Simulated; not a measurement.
Fractional charge and spin in the 6p shell of einsteinium: the spin-up occupation runs from 2 to 3 and the spin-down occupation from 2 to 3; the fullest corner is Es+, [Hg] 5f(up 5.5, down 5.5) 7s(up 0.5, down 0.5) 6p(up 3, down 3). Calculated with a radial shooting solver on a logarithmic mesh with Libxc functionals: scalar-relativistic Kohn-Sham, BLYP, spin-polarised, spherical densities, finite nucleus; Fermi nuclear charge, rms radius of each element as measured or else 0.836 A^(1/3) + 0.57 fm. Energy (eV) minus the two flat planes that join the four corners (they meet along the diagonal where the two added fractions sum to one electron); zero is where a piecewise linear energy would lie.

down \ up,2,2.25,2.5,2.75,3
2,0.000,-1.138,-1.511,-1.128,0.000
2.25,-1.138,-1.467,-1.042,0.127,-1.059
2.5,-1.511,-1.042,0.169,-0.976,-1.403
2.75,-1.128,0.127,-0.976,-1.362,-1.045
3,0.000,-1.059,-1.403,-1.045,0.000

Corners above the fullest one (they belong to Es2+ and the next ion): (up 3, down 2) 36.601 eV, (up 2, down 3) 36.601 eV, (up 2, down 2) 85.547 eV. With half an added electron in each spin the energy lies 0.169 eV from the planes, and with half an added electron in spin up alone -1.511 eV. The planes are only a guide here: the flat-plane condition holds for ground states with one frontier orbital, while this shell lies below other occupied shells, so the corners above the fullest one are inner-hole states and not the ground states of those ions.

Run times: 15 timed runs behind this needed 0.5 to 0.65 s of wall time each (median 0.54 s), on one thread (processor not recorded).
